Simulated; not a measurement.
Consider the ligand exchange at the Si–O bond: `C#C[SiH](OC)OC` + H–F → `C#C[SiH](F)OC` + CH₃OH.

Calculated with an electronic-structure code (gas phase, PBE0-D4/def2-TZVP geometries, no zero-point term in ΔE). CCSD(T)/CBS is the MP2 limit (def2-TZVPP, def2-QZVPP) plus CCSD(T) − MP2 in def2-TZVPP, frozen cores. This one scheme is used for every species. Functionals use def2-TZVPP. One conformer a species, not always the lowest.

```tsv
level	ΔE (eV)
PBE0-D4	-0.42
ωB97M-V	-0.45
r2SCAN	-0.49
MP2/def2-TZVPP	-0.38
```

**Question.** What does CCSD(T)/CBS give? (An estimate is asked.)

**Answer.** The program gave: -0.41 eV. The listed levels differ from it by -0.01, -0.04, -0.08, 0.03 eV.

Largest T1 diagnostic among the species: 0.012.

The D4 term adds +0.10 eV with B3LYP and +0.06 eV with PBE0; it sums over pairs of atoms, weighted by their polarisabilities, and B3LYP, whose exchange is more repulsive, gets the larger term. In def2-TZVPP, CCSD(T) changes the Hartree–Fock value by +0.14 eV (the triples alone add +0.02 eV) and MP2 changes it by +0.17 eV.

B3LYP here is the variant with VWN-RPA as its local correlation; programs differ in this.

CCSD(T)/CBS has its own doubt, a few kJ/mol and more with outer-core shells, so smaller differences from it don't rank the levels.

Wall-clock times of runs on species here (2 to 15 atoms): PBE0-D4/def2-TZVPP single point (4 runs), 0.15 to 3.6 s each on 2 to 4 threads, plus one NVIDIA H100 GPU for one of the runs; CCSD(T)/def2-QZVPP single point (2 runs), 0.75 to 87 s each on 2 threads. They ran on AMD EPYC 7R13 or Arm Neoverse V1 (where recorded). Some hosts and some GPUs were shared, so the times are rough. The program was a development build.
